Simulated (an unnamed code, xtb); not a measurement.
GFN2-xTB against PBE0-D3(BJ) for C5H10S, multiplicity 1. Each level is taken at its own relaxed geometries (xtb for GFN2-xTB; the unnamed code for the rest; where no basis is named, def2-TZVP; DFT functionals carry a dispersion term only where D3 is named).

The structure compared is the lowest at PBE0-D3(BJ) among those that both levels reach and that pass the checks made (modes over 15 cm⁻¹, clear bonding, no singlet with degenerate open orbitals and, where defined, T1 under 0.022 for singlets or 0.03 for open shells and <S²> within 0.1 of the pure value). Its geometry at PBE0-D3(BJ):

```xyz
16

S      0.4147    -0.2925     1.9237
C     -1.2755     1.3890     0.4121
C     -1.1120    -1.0082    -0.3618
C      1.0239     0.2880     0.3142
C     -0.4507     0.1291     0.3701
C      1.9199    -0.6018    -0.4955
H     -1.4830     1.7355    -0.6063
H     -2.2328     1.2097     0.9064
H     -0.7556     2.1806     0.9525
H     -2.0908    -1.2172     0.0750
H     -1.2659    -0.7390    -1.4126
H     -0.5240    -1.9228    -0.3176
H      1.3572     1.3230     0.3568
H      2.9460    -0.5420    -0.1278
H      1.9200    -0.2869    -1.5443
H      1.6087    -1.6445    -0.4451
```
Charge 0, spin multiplicity 1.

```tsv
quantity	GFN2-xTB	PBE0-D3(BJ)	GFN2-xTB − PBE0-D3(BJ)
CC1(S)CCC1 (C1) above C[C@@H]1SC1(C)C (C1) (kcal/mol)	3.2	10.6	-7.4
CC1(C)CCS1 (C1) above C[C@@H]1SC1(C)C (C1) (kcal/mol)	-0.2	3.2	-3.4
CC[C@@H]1S[C@H]1C (C1) above C[C@@H]1SC1(C)C (C1) (kcal/mol)	2.1	1.7	+0.5
C=C(S)CCC (C1) above C[C@@H]1SC1(C)C (C1) (kcal/mol)	13.7	9.1	+4.6
mean C–C bond (Å)	1.503	1.499	+0.004
mean C–H bond (Å)	1.088	1.092	-0.004
mean S–C bond (Å)	1.820	1.822	-0.002
highest mode (cm⁻¹)	3058	3165	-107
harmonic zero-point energy (kcal/mol)	85.78	87.40	-1.62
```

Rows whose sign GFN2-xTB reverses: CC1(C)CCS1 (C1) above C[C@@H]1SC1(C)C (C1).

Energy differences are electronic, without zero-point terms. The ab initio and DFT runs are restricted. Only some starts were tried; other isomers or loose complexes may lie lower. Modes are matched by rank, not by symmetry. 

PBE0-D3(BJ) is itself an approximate functional, so these are differences between two approximations. Differences are taken before rounding.
Bonds are judged by distance (1.2 times the sum of covalent radii, 1.32 for bridging hydrogen, 1.5 where pieces are held stiffly; atoms across a flat four-ring of two O, N, S or halogen bridges, and doubly bridged s-block atoms, are not joined).
